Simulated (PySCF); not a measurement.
Bonding in In(py)Me3

In(py)Me3, C₈H₁₄InN.
Geometry (PBE0-D3(BJ)/def2-SVP, Å), atoms numbered from 1 in this order:
```xyz
24
C8H14InN angstrom
In     0.0065    0.0270   -1.6985
N      0.0007   -0.0307    0.7179
C      0.9930    0.5336    1.4080
C      1.0142    0.5547    2.7992
C     -0.0401   -0.0373    3.4903
C     -1.0726   -0.6280    2.7657
C     -1.0098   -0.6012    1.3759
H      1.7999    0.9782    0.8181
H      1.8453    1.0269    3.3259
H     -0.0561   -0.0396    4.5829
H     -1.9172   -1.1056    3.2654
H     -1.7914   -1.0566    0.7606
C      2.1851    0.0770   -1.9020
H      2.4746   -0.1231   -2.9459
H      2.6610   -0.6946   -1.2760
H      2.6049    1.0585   -1.6293
C     -1.1111    1.8884   -1.9336
H     -2.0984    1.8213   -1.4500
H     -1.2761    2.1117   -2.9995
H     -0.5671    2.7386   -1.4934
C     -1.0583   -1.8662   -1.9619
H     -2.1291   -1.7719   -1.7193
H     -0.6255   -2.6596   -1.3321
H     -0.9902   -2.2021   -3.0088
```

Bond orders from the PBE0/pcSseg-1 (def2-TZVP on In) density (PySCF). Isolated species at its PBE0-D3(BJ)/def2-SVP geometry (one conformer only). Atoms past krypton carry effective core potentials; spin–orbit coupling is left out.

Problem. Give the Mayer order of every bond between heavy atoms, beside its length.

Solution. 
```csv
bond,length (Å),Mayer order
In1–N2,2.417,0.095
In1–C13,2.189,0.915
In1–C17,2.184,0.949
In1–C21,2.188,0.916
N2–C3,1.334,1.386
N2–C7,1.334,1.386
C3–C4,1.392,1.410
C4–C5,1.393,1.419
C5–C6,1.393,1.418
C6–C7,1.391,1.411
```

Bonds between the same two heavy elements. C–In: lowest In1–C13 and In1–C21 (0.915, 2.189 Å), highest In1–C17 (0.949, 2.184 Å). C–N: all 2 within 0.02 of one another (1.386 to 1.386). C–C: all 4 within 0.02 of one another (1.410 to 1.419). Bonds named together lie within 0.004.

Problem. And the bonds to hydrogen?

Solution. C–H: 0.94 to 0.97 (14 bonds).

Problem. Sum the orders of all bonds at each heavy atom with more than one neighbour.

Solution. In1 2.875, N2 2.867, C3 3.743, C4 3.791, C5 3.804, C6 3.791, C7 3.745, C13 3.744, C17 3.773, C21 3.746. Orders between atoms that aren't bonded are not in these sums.

For a closed shell the Mayer order of atoms A and B is Σ (PS)μν (PS)νμ over the basis functions μ on A and ν on B, with P the density and S the overlap matrix.

Cost: the PBE0/pcSseg-1 In:def2-TZVP NMR shielding run behind this (24 atoms in its input) took 1.8 min of wall time on one thread of Intel Xeon Platinum 8581C, with a peak memory of 1.5 GiB. The host was shared, so the time is rough.
